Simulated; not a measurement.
Consider the substitution at a C–C bond: `CC1(C)COC1` + `FC1BN1` → `CN1BC1F` + `CC1COC1`.

Gas-phase electronic energies from the program, PBE0-D4/def2-TZVP geometries. CCSD(T)/CBS adds triple-zeta CCSD(T) − MP2 to the extrapolated MP2 energy (def2 sets, frozen cores). Functionals use def2-TZVPP. B3LYP here is the variant with VWN-RPA as its local correlation; programs differ in this.

`CC1(C)COC1`:

Z-matrix (Å, degrees):
```
C
C 1 1.514
H 1 1.093 2 111.2
H 1 1.094 2 110.9 3 -120.2
H 1 1.094 2 110.9 3 120.2
C 2 1.514 1 111.8 3 180.0
C 2 1.540 1 114.7 3 -47.3
C 2 1.540 1 114.7 3 47.3
H 6 1.093 2 111.2 1 180.0
H 6 1.094 2 110.9 1 -59.8
H 6 1.094 2 110.9 1 59.8
O 7 1.432 2 92.3 1 114.5
H 7 1.096 2 115.4 1 -129.9
H 7 1.096 2 115.4 1 -1.0
H 8 1.096 2 115.4 1 129.9
H 8 1.096 2 115.4 1 1.0
```

`FC1BN1`:

```xyz
7

F     0.042    1.041    1.490
C     0.435    0.099    0.557
B    -0.629   -0.748   -0.182
N    -0.037    0.322   -0.763
H     1.490   -0.115    0.711
H    -1.436   -1.599   -0.324
H     0.136    0.999   -1.487
```

`CN1BC1F`:

```xyz
10

C     1.305    0.486    0.060
N     0.007   -0.088    0.232
B    -1.040   -0.622    0.902
C    -1.085   -0.383   -0.624
F    -1.739    0.728   -1.142
H     1.893   -0.105   -0.648
H     1.824    0.514    1.018
H     1.220    1.504   -0.328
H    -1.445   -0.940    1.966
H    -0.940   -1.094   -1.436
```

`CC1COC1`:

Cartesian coordinates in Å:
```
C -1.269 -0.309 0.754
C 0.123 -0.428 0.184
C 0.319 -0.172 -1.316
O 1.337 0.806 -1.064
C 1.079 0.761 0.345
H -1.905 -1.133 0.420
H -1.252 -0.327 1.847
H -1.740 0.627 0.441
H 0.589 -1.365 0.497
H 0.691 -1.004 -1.921
H -0.555 0.271 -1.810
H 1.992 0.594 0.924
H 0.592 1.680 0.698
```

Problem. Is it downhill or uphill in electronic energy at CCSD(T)/CBS, and by how much? (Best estimate.)

Solution. Computed: Uphill: ΔE = +23.6 kJ/mol.

Problem. What do these levels give: PBE-D4, r2SCAN-D4, PBE0-D4, B3LYP-D4, ωB97X-V, r2SCAN, B3LYP, HF/def2-TZVPP, CCSD/def2-TZVPP, SCS-MP2/def2-QZVPP, HF/CBS(def2), CCSD/CBS(def2)? (Estimate.)

Solution. The program gave: PBE-D4 16.4, r2SCAN-D4 20.1, PBE0-D4 18.7, B3LYP-D4 16.1, ωB97X-V 20.7, r2SCAN 19.1, B3LYP 10.9, HF/def2-TZVPP 12.5, CCSD/def2-TZVPP 22.3, SCS-MP2/def2-QZVPP 21.4, HF/CBS(def2) 12.3, CCSD/CBS(def2) 22.6 kJ/mol.

Largest T1 diagnostic among the species: 0.014.

The D4 term adds +5.2 kJ/mol with B3LYP and +2.9 kJ/mol with PBE0; it sums over pairs of atoms, weighted by their polarisabilities, and B3LYP, whose exchange is more repulsive, gets the larger term. In def2-TZVPP, CCSD(T) changes the Hartree–Fock value by +10.9 kJ/mol (the triples alone add +1.1 kJ/mol) and MP2 changes it by +12.7 kJ/mol.

Wall-clock times of runs on species here (7 to 16 atoms): PBE0-D4/def2-TZVPP single point (4 runs), 1.9 to 9.6 s each on 2 to 4 threads, plus one NVIDIA H100 GPU for one of the runs; wB97X-V/def2-TZVPP single point (4 runs), 3.5 to 25 s each on 2 to 4 threads, plus one NVIDIA H100 GPU for one of the runs; MP2/def2-QZVPP single point (4 runs), 7.5 to 66 s each on 2 to 4 threads, plus one NVIDIA H100 GPU for one of the runs; PBE0-D4/def2-TZVP vibrational analysis (3 runs), 60 s to 9.2 min each on 2 threads, plus one NVIDIA H100 GPU for one of the runs. They ran on various AMD EPYC and Arm Neoverse processors. The hosts and some GPUs were shared, and the program was a development build.
